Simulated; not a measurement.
Program: an electronic-structure code.

input.yaml

```yaml
crystal:
  periodic: [false, false, false]
  atoms:
    - { symbol: Cl, position_ang: [0.4424, -1.0304, 2.1867] }
    - { symbol: C, position_ang: [0.1073, -0.4073, 0.7006] }
    - { symbol: C, position_ang: [-0.2464, -0.5424, -0.5493] }
    - { symbol: I, position_ang: [-0.6485, -1.5614, -2.022] }
    - { symbol: C, position_ang: [0.0903, 0.7863, -0.0827] }
    - { symbol: H, position_ang: [1.0371, 1.2264, -0.3624] }
    - { symbol: H, position_ang: [-0.7209, 1.4608, 0.0834] }
basis:
  gaussian: { orbitals: def2-SVP }
hamiltonian:
  xc: cam_b3lyp
neb:
  order_check: false
  images: 7
  f_tol: 0.05
  max_iterations: 8
  final_atoms:
    - { symbol: Cl, position: [0.4424, -1.0304, 2.1867] }
    - { symbol: C, position: [0.1073, -0.4073, 0.7006] }
    - { symbol: C, position: [-0.2464, -0.5424, -0.5493] }
    - { symbol: I, position: [-0.6485, -1.5614, -2.022] }
    - { symbol: C, position: [0.0903, 0.7863, -0.0827] }
    - { symbol: H, position: [1.0371, 1.2264, -0.3624] }
    - { symbol: H, position: [-0.98801, -0.80477, -1.3038] }
  initial_path: idpp
```

Launched with:

```bash
$ dft run input.yaml --threads 2 --pin off --max-ram 3072MiB --backend cpu --events-out ev --progress --plain --runs-dir out
```

Problem. What does the program answer?

Solution. The program refused the input.

```
Error: 7 input errors — fix all and re-run
  1. invalid value for `neb.final_atoms`: atom 0 takes position alone, and under basis.gaussian position_ang alone
  2. invalid value for `neb.final_atoms`: atom 1 takes position alone, and under basis.gaussian position_ang alone
  3. invalid value for `neb.final_atoms`: atom 2 takes position alone, and under basis.gaussian position_ang alone
  4. invalid value for `neb.final_atoms`: atom 3 takes position alone, and under basis.gaussian position_ang alone
  5. invalid value for `neb.final_atoms`: atom 4 takes position alone, and under basis.gaussian position_ang alone
  6. invalid value for `neb.final_atoms`: atom 5 takes position alone, and under basis.gaussian position_ang alone
  7. invalid value for `neb.final_atoms`: atom 6 takes position alone, and under basis.gaussian position_ang alone
```

Run time: the CAM-B3LYP/def2-SVP path search behind this (7 atoms in its input) lasted 0.02 s of wall time on 2 threads of Arm Neoverse V2. The host was shared, so the time is rough. The program was a development build.
